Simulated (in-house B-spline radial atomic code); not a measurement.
Values are calculated unless marked as measured or tabulated.
## C6 from the polarisability at imaginary frequency: the moscovium ion Mc³⁺

B97-1 linear response of the closed shell [Rn] 5f14 6d10 7s2, from a B-spline radial code for spherical atoms; scalar-relativistic (spin-free one-electron X2C), finite nucleus, no spin-orbit coupling; shells from n = 5 respond.

The dispersion coefficient of two like species is C6 = (3/π) ∫ α(iu)² du from 0 to ∞.

```tsv
u (hartree)	α(iu) (bohr³)
0	9.363
0.24	8.808
0.56	7.174
0.96	5.333
1.6	3.487
2.4	2.258
3.6	1.363
5.6	0.7458
8	0.4445
12	0.2372
20	0.1009
40	0.02921
```

(1) Fit one oscillator, α(iu) = α(0)/(1 + u²/ω²), through u = 0.96 and estimate C6.

(2) How does that compare with the full integral?

## Answers

(1) From α(0)/α(iu) − 1 = 9.363/5.333 − 1 = 0.7557, ω = u/√0.7557 = 1.1043 hartree (30.1 eV). London's formula gives C6 = (3/4) α(0)² ω = 0.75 × 9.363² × 1.1043 = 72.61 hartree·bohr⁶, and the oscillator holds f = α(0) ω² = 11.42 electrons, of a sum of oscillator strengths of 57.9.

(2) The program's quadrature over all excitations gives C6 = 78.52, so the single oscillator is off by -7.5 %. At the last point the fit gives α = 0.00713 against 0.0292: higher excitations, and deeper shells where there are any, keep the true curve higher at large u.

Time and hardware: the calculation behind this needed 7.6 s (wall time) on one thread of Arm Neoverse N1. The host was shared with other jobs, which can slow a run.
